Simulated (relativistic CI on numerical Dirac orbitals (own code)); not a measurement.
## Electric-dipole lines of Hs¹⁰⁰⁺

Computed by Dirac-Coulomb-Breit CI, orbitals from a KLI potential per configuration, model QED, unscaled Slater integrals (own radial code, finite nucleus).

CI space (outside the closed core 1s2): 2s2 2p4, 2s 2p5, 2p6, 2s2 2p3 3s, 2s2 2p3 3p, 2s2 2p3 3d, 2p5 3s, 2p5 3p, 2s 2p4 3s, 2p5 3d, 2s 2p4 3p, 2s2 2p3 4s, 2s2 2p3 4p, 2s 2p4 3d, 2s2 2p3 4d, 2s2 2p2 3s2, 2s2 2p3 4f, 2s2 2p2 3s 3p, 2s2 2p3 5s, 2s2 2p2 3s 3d, 2s2 2p3 5p, 2s2 2p2 3p2, 2s2 2p3 5d, 2s2 2p3 5f, 2s2 2p3 5g, 2s2 2p2 3p 3d, 2s2 2p2 3d2, 2s 2p3 3s2, 2s 2p4 4s, 2s 2p4 4p, 2s 2p3 3s 3p, 2s 2p4 4d, 2s 2p4 4f, 2s 2p3 3s 3d, 2s 2p3 3p2, 2s 2p3 3p 3d. Levels of other configurations are missing.

| λ vac (Å) | Lower | Upper | A (s⁻¹) | E lower (eV) | E upper (eV) |
| --- | --- | --- | --- | --- | --- |
| 0.4154 | 2s2 2p4 3P_2 [1] | 2s2 2p3 3d 3D°_2 [91] | 9.60e+15 | 0.0 | 29843.4 |
| 0.4155 | 2s2 2p4 3P_2 [1] | 2s2 2p3 3d 3F°_3 [90] | 9.00e+15 | 0.0 | 29836.4 |
| 0.5796 | 2s2 2p4 1D_2 [4] | 2s2 2p3 3d 3F°_3 [118] | 4.47e+15 | 9078.7 | 30469.8 |
| 0.5803 | 2s 2p5 3P°_2 [5] | 2s 2p4 3d 3D_3 [140] | 5.20e+15 | 9807.9 | 31175.2 |
| 0.5815 | 2s2 2p4 1D_2 [4] | 2s2 2p3 3d 1D°_2 [108] | 9.21e+15 | 9078.7 | 30400.0 |
| 0.5815 | 2s2 2p4 1D_2 [4] | 2s2 2p3 3d 1F°_3 [107] | 8.85e+15 | 9078.7 | 30398.9 |
| 0.5815 | 2s2 2p4 3P_1 [3] | 2s2 2p3 3d 3D°_2 [105] | 8.78e+15 | 9067.4 | 30387.6 |
| 0.5823 | 2s2 2p4 3P_2 [1] | 2s2 2p3 3d 3D°_3 [25] | 1.12e+16 | 0.0 | 21292.9 |
| 0.5829 | 2s2 2p4 3P_2 [1] | 2s2 2p3 3d 3D°_2 [24] | 4.96e+15 | 0.0 | 21272.0 |
| 0.5832 | 2s 2p5 1P°_1 [6] | 2s 2p4 3d 1D_2 [150] | 1.06e+16 | 9962.4 | 31222.3 |
| 0.5840 | 2s 2p5 3P°_2 [5] | 2s 2p4 3d 3P_2 [136] | 9.03e+15 | 9807.9 | 31038.9 |
| 0.5845 | 2s 2p5 3P°_2 [5] | 2s 2p4 3d 3D_3 [134] | 6.61e+15 | 9807.9 | 31019.4 |
| 1.6692 | 2s2 2p3 3d 3D°_2 [19] | 2s2 2p3 4f 3F_3 [67] | 1.15e+15 | 20725.1 | 28152.8 |
| 1.6707 | 2s2 2p3 3d 3F°_3 [20] | 2s2 2p3 4f 3G_4 [68] | 1.43e+15 | 20734.8 | 28155.8 |
| 1.7696 | 2s2 2p3 3d 3F°_4 [23] | 2s2 2p3 4f 3G_5 [72] | 1.44e+15 | 21252.1 | 28258.3 |
| 1.7803 | 2s2 2p3 3d 3D°_3 [25] | 2s2 2p3 4f 3F_4 [71] | 1.28e+15 | 21292.9 | 28257.2 |
| 3.8242 | 2s2 2p3 4f 3G_4 [68] | 2s2 2p3 5g 3H°_5 [163] | 4.39e+14 | 28155.8 | 31397.9 |
| 3.9098 | 2s2 2p3 4f 3F_4 [71] | 2s2 2p3 5g 3G°_5 [167] | 4.13e+14 | 28257.2 | 31428.3 |
| 3.9103 | 2s2 2p3 4f 3G_5 [72] | 2s2 2p3 5g 3H°_6 [169] | 4.42e+14 | 28258.3 | 31429.0 |
| 4.3532 | 2s2 2p3 3s 3P°_2 [7] | 2s2 2p3 3p 3D_3 [15] | 9.36e+13 | 17688.2 | 20536.4 |

Terms are leading LS components. Brackets give the number of a level in order of energy, since labels repeat. The list gives strong lines, with weight on those to low levels, without lines whose two gauges differ by over a factor of 2.5, among the lowest 233 of 1883 levels, so that lines to higher ones, which can be the strongest, are missing. Levels whose partners in the same complex of configurations lie outside the list can be far off, and so can their lines. Rates are taken at the computed energies, electric ones in the length gauge.

At this charge energies of transitions that change n are usually good to better than 1 %, and those within a shell (Δn = 0) to a few per cent.

LS names give the leading component of a level, which can be under half, so a name can repeat, a term be missing and a line seem to break the LS rules.

Cost: the run behind this took 4.3 s on one thread (processor not recorded).
